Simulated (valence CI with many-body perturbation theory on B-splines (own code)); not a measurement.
## Lv⁴³⁺: one-electron terms

Calculated by relativistic CI+MBPT: five valence electrons over a frozen Dirac-Fock core [Xe] 4f14, radial functions for each j: 7 s, 7 p, 8 d, 6 f, 4 g, 1 h, with the one-electron correlation potential Σ1, the two-electron term Σ2, the three-electron term Σ3, Breit, model QED; selected CI, second order for the rest, scaled by the run's own slope (own B-spline code, finite nucleus).

The last digits are not significant, and no measured levels were compared; by estimate large intervals hold to a few tenths of a per cent, small ones and those within an open d or f shell to about a per cent. Excitations out of the core, of the other parity, are not computed and may begin above about 142 eV (a cautious bound); beyond it only levels of the ground parity were kept, without lifetimes. The start configuration was taken from a lighter ion of the sequence.

These are the spectroscopic orbitals of the CI (the correlating ones are not listed), shaped by the core and the other valence electrons. h is the expectation value of the core's Dirac-Fock operator, without the valence repulsion; Σ1 is computed up to l = 3 at one energy for each symmetry, that of its lowest orbital but kept below the first core excitation, so for empty shells it is not the orbital's own correlation shift; Breit and QED include the response of the core.

```tsv
Orbital	h (hartree)	Σ1 (cm⁻¹)	Breit (cm⁻¹)	QED (cm⁻¹)	⟨r⟩ (bohr)
6s1/2	-55.286	-16849	11901	8024	0.6819
7s1/2	-36.941	-6854	6402	4374	1.021
8s1/2	-26.49	-3661	3780	2641	1.428
6p1/2	-52.984	-17660	17745	1810	0.6944
7p1/2	-35.656	-7415	9796	1016	1.040
8p1/2	-25.695	-3996	5729	621	1.455
6p3/2	-47.362	-10868	6525	1846	0.7834
7p3/2	-32.539	-5170	3809	1088	1.143
8p3/2	-23.776	-2950	2892	683	1.575
5d3/2	-69.497	-22777	13454	-1125	0.4828
6d3/2	-43.827	-11070	6324	-381	0.8021
7d3/2	-30.49	-5642	3606	-204	1.183
5d5/2	-67.562	-20077	8341	-340	0.4991
6d5/2	-42.868	-10988	4109	-40.3	0.8216
7d5/2	-29.939	-5649	2444	-13.4	1.206
5f5/2	-58.939	-40333	4046	-1307	0.5091
6f5/2	-38.653	-12080	2189	-554	0.8538
5f7/2	-58.399	-33613	1543	-920	0.5158
6f7/2	-38.368	-11422	945	-374	0.8612
5g7/2	-50.078		-40.4	-753	0.5117
5g9/2	-49.972		-1283	-635	0.5144
```

Among the shells of the start configuration 5d5, Σ1 is largest in size for 5d3/2, where it is 0.15 % of h.

Lowest root of each symmetry, sizes in configuration state functions:

| J | Parity | Roots | Reference | Variational | Second order | Change by selected CI (cm⁻¹) | Change by second order (cm⁻¹) |
| --- | --- | --- | --- | --- | --- | --- | --- |
| 1/2 | even | 5 | 108 | 23158 | 390599 | -7446 | -21 |
| 3/2 | even | 8 | 193 | 29349 | 897405 | -6883 | -53 |
| 5/2 | even | 11 | 251 | 29532 | 1199000 | -7260 | -79 |
| 7/2 | even | 8 | 268 | 28064 | 1426834 | -6610 | -129 |
| 9/2 | even | 6 | 253 | 28293 | 1426060 | -6931 | -136 |
| 11/2 | even | 4 | 208 | 28357 | 1374430 | -6824 | -79 |
| 13/2 | even | 2 | 156 | 28695 | 909483 | -6511 | -40 |
| 1/2 | odd | 4 | 48 | 31993 | 455039 | -15975 | -29 |
| 3/2 | odd | 7 | 83 | 31981 | 899275 | -14009 | -87 |
| 5/2 | odd | 9 | 100 | 31794 | 1199525 | -16214 | -98 |
| 7/2 | odd | 10 | 99 | 31030 | 1620081 | -16592 | -194 |
| 9/2 | odd | 8 | 80 | 30773 | 1657711 | -15707 | -249 |
| 11/2 | odd | 6 | 57 | 30878 | 1318210 | -14936 | -206 |
| 13/2 | odd | 4 | 34 | 31403 | 1149353 | -15195 | -143 |
| 15/2 | odd | 2 | 17 | 30908 | 897518 | -15289 | -81 |

Time and hardware: the run behind this needed 8.2 min of wall time on one thread of Intel Xeon at 2.3 GHz. The host was shared, so the time is rough.
